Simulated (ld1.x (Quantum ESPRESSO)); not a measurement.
## PBE PAW dataset for copper, scalar-relativistic all-electron reference.

The input file (ld1.x (Quantum ESPRESSO) 7.5):

```
&input
   title='Cu', zed=29., rel=1, dft='PBE', iswitch=3,
   config='[Ar] 3d10 4s0.5 4p0.5',
   nld=3, rlderiv=1.60, eminld=-11.0, emaxld=5.0, deld=0.04
 /
 &inputp
   pseudotype=3, lpaw=.true., tm=.true., lloc=-1, rcloc=1.10,
   nlcc=.true., new_core_ps=.true., rcore=1.10,
   which_augfun='BG', rmatch_augfun=0.70,
   file_pseudopw='Cu.UPF', file_wfcaegen='ae.wfc', file_wfcncgen='nc.wfc', file_beta='beta', file_chi='chi', file_wfcusgen='us.wfc'
 /
6
3S  1  0   2.00   0.00  0.95  1.20  0.0
4S  2  0   0.50   0.00  0.95  1.20  0.0
3P  2  1   6.00   0.00  1.05  1.05  0.0
4P  3  1   0.50   0.00  1.05  1.05  0.0
3D  3  2  10.00   0.00  1.05  1.45  0.0
3D  3  2   0.00   0.30  1.05  1.45  0.0
 &test
   configts(1)='3s2 3p6 3d10 4s0.5 4p0.5'
 /
```

Command:

```bash
ld1.x < Cu.in > Cu.out
```

Output (shortened: banner, matrices, multipoles, cross overlaps and the repeated all-electron block are left out):

```
[... start of the log left out ...]
     normalization and overlap integrals

     s(1S/1S) =  1.000000  <r> =   0.0521  <r2> =    0.0037  r(max) =   0.0341
     s(2S/2S) =  1.000000  <r> =   0.2352  <r2> =    0.0653  r(max) =   0.1960
     s(2P/2P) =  1.000000  <r> =   0.2064  <r2> =    0.0523  r(max) =   0.1585
     s(3S/3S) =  1.000000  <r> =   0.7121  <r2> =    0.5867  r(max) =   0.6112
     s(3P/3P) =  1.000000  <r> =   0.7497  <r2> =    0.6656  r(max) =   0.6189
     s(3D/3D) =  1.000000  <r> =   1.0377  <r2> =    1.5299  r(max) =   0.6036
     s(4S/4S) =  1.000000  <r> =   2.8660  <r2> =    9.6992  r(max) =   2.2428
     s(4P/4P) =  1.000000  <r> =   4.8825  <r2> =   29.4740  r(max) =   3.4736

     ------------------------ End of All-electron run ------------------------

     --------------------- Generating PAW atomic setup --------------------

      Generating local potential from pseudized AE potential:
      Matching radius rcloc =   1.1000

      Local pseudo, rcloc= 1.114 Estimated cut-off energy=    20.13 Ry

      Computing core charge for nlcc:

       r > 1.11 : true rho core
      Core charge pseudized with two Bessel functions
      Integrated core pseudo-charge :   0.00
      Wfc-us  3S rcutus= 1.200  Estimated cut-off energy=    37.64 Ry
      Wfc-us  4S rcutus= 1.200  Estimated cut-off energy=    76.88 Ry
      Wfc-us  3D rcutus= 1.466  Estimated cut-off energy=    54.01 Ry
      Wfc-us  3D rcutus= 1.466  Estimated cut-off energy=    65.92 Ry

 %%%%%%%%%%%%%%%%%%%%%%%%%%%%%%%%%%%%%%%%%%%%%%%%%%%%%%%%%%%%%%%%%%%%%%%%%%%%%%
     Error in routine invmat (3):
     error in DGETRF
 %%%%%%%%%%%%%%%%%%%%%%%%%%%%%%%%%%%%%%%%%%%%%%%%%%%%%%%%%%%%%%%%%%%%%%%%%%%%%%

     stopping ...
```

The run stopped because a PAW channel has rcut = rcutus, so it is not pseudised and its block of the matrix B = ⟨φ|χ⟩ is zero.

The run took about 0.09 s on one core of a shared server CPU.
